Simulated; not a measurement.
Relaxation of C4H11Ge (intended: SMILES CC(C)[CH][GeH3]; flat 2D drawing taken as the geometry). Method: B3LYP (VWN5)/def2-TZVP, unrestricted.

Input:
```yaml
crystal:
  periodic: [false, false, false]
  atoms:
    - { symbol: C, position_ang: [1.8097, 0.9298, 0.0] }
    - { symbol: C, position_ang: [0.3551, 0.221, 0.0] }
    - { symbol: C, position_ang: [1.0639, -1.2337, 0.0] }
    - { symbol: C, position_ang: [-1.0996, -0.4879, 0.0] }
    - { symbol: Ge, position_ang: [-2.4408, 0.4174, 0.0] }
    - { symbol: H, position_ang: [2.7872, 1.4062, 0.0] }
    - { symbol: H, position_ang: [1.3334, 1.9073, 0.0] }
    - { symbol: H, position_ang: [2.4006, 0.0193, 0.0] }
    - { symbol: H, position_ang: [-0.1247, 1.2054, 0.0] }
    - { symbol: H, position_ang: [1.5406, -2.2119, 0.0] }
    - { symbol: H, position_ang: [2.0933, -0.8796, 0.0] }
    - { symbol: H, position_ang: [0.1525, -1.8251, 0.0] }
    - { symbol: H, position_ang: [-1.3063, -1.5494, 0.0] }
    - { symbol: H, position_ang: [-3.6789, 1.2532, 0.0] }
    - { symbol: H, position_ang: [-3.2821, -0.8289, 0.0] }
    - { symbol: H, position_ang: [-1.6041, 1.657, 0.0] }
basis:
  gaussian: { orbitals: def2-TZVP }
hamiltonian:
  xc: b3lyp5
magnetization:
  spin_polarized: true
  initial_magnetization: 1
relax:
  f_tol: 0.004
  max_steps: 150
  escape_saddle: false
```

Output:

```
[...]
relax step 147: F+E_penalty+E_count = -60837.27166178 eV  Δ(F+E_penalty+E_count) = -3.386e-6 eV  max|allowed force component| = 1.396e-2 eV/Å  Δτ_max = 0.0090 Å  (34 SCF iters, accepted)
these checks for a lower state are left out or cut short: starts, cluster_reference, orbital_swaps, neighbouring_geometries, increment
integrals: 0.15 GiB planned
1593 factors; their error is unknown
mean field: 2.09 GiB planned
mean field evaluation 1280: about -60837.0862 eV, gradient 3.7e-1 eV
mean field -60837.27166618 eV, -2235.7284967483 hartree, gradient 1.5e-5 eV, S^2 0.753676; 0 other end points of the search recorded, 0 dependent functions left out
the calculation of the forces begins
reference -60837.27211229 eV, -2235.7285131427 hartree; 34, 33 occupied and 204, 205 virtual orbitals, 1593 factors
relax step 148: F+E_penalty+E_count = -60837.27166618 eV  Δ(F+E_penalty+E_count) = -4.404e-6 eV  max|allowed force component| = 1.364e-2 eV/Å  Δτ_max = 0.0060 Å  (33 SCF iters, accepted)
these checks for a lower state are left out or cut short: starts, cluster_reference, orbital_swaps, neighbouring_geometries, increment
integrals: 0.15 GiB planned
1593 factors; their error is unknown
mean field: 2.09 GiB planned
mean field -60837.27168142 eV, -2235.7284973085 hartree, gradient 2.0e-5 eV, S^2 0.753676; 0 other end points of the search recorded, 0 dependent functions left out
the calculation of the forces begins
reference -60837.27212776 eV, -2235.7285137111 hartree; 34, 33 occupied and 204, 205 virtual orbitals, 1593 factors
relax step 149: F+E_penalty+E_count = -60837.27168142 eV  Δ(F+E_penalty+E_count) = -1.524e-5 eV  max|allowed force component| = 1.038e-2 eV/Å  Δτ_max = 0.0181 Å  (42 SCF iters, accepted)
these checks for a lower state are left out or cut short: starts, cluster_reference, orbital_swaps, neighbouring_geometries, increment
integrals: 0.15 GiB planned
1593 factors; their error is unknown
mean field: 2.09 GiB planned
mean field -60837.26972860 eV, -2235.7284255434 hartree, gradient 1.8e-5 eV, S^2 0.753693; 0 other end points of the search recorded, 0 dependent functions left out
the calculation of the forces begins
reference -60837.27017633 eV, -2235.7284419973 hartree; 34, 33 occupied and 204, 205 virtual orbitals, 1593 factors
relax step 150: F+E_penalty+E_count = -60837.26972860 eV  Δ(F+E_penalty+E_count) = +1.953e-3 eV  max|allowed force component| = 1.991e-1 eV/Å  Δτ_max = 0.1237 Å  (41 SCF iters, rejected (line search))
Unfinished report: …
this run last wrote the structure of step 149 to last_step.txt
Error: geometry relaxation did not converge after 150 steps: max|allowed force component| = 1.04e-2 eV/Å (threshold 4.0e-3). Raise `relax.max_steps` over both its present limit and 150, loosen `relax.f_tol`, or start from a geometry closer to equilibrium. Where this run's directory can be resumed (`checkpoint.write`), a resume goes on for up to `relax.max_steps` more
```

The run did not converge; its last values are not results. Cause: geometry relaxation did not converge after 150 steps: max|allowed force component| = 1.04e-2 eV/Å (threshold 4.0e-3). Raise `relax.max_steps` over both its present limit and 150, loosen `relax.f_tol`, or start from a geometry closer to equilibrium. Only the last of these helps here: from the flat start the molecule broke apart, and by step 149 it is a methyl radical, H2 and CH2=CH–CH=GeH2, far from one another. The energies above belong to these fragments, not to the intended radical.
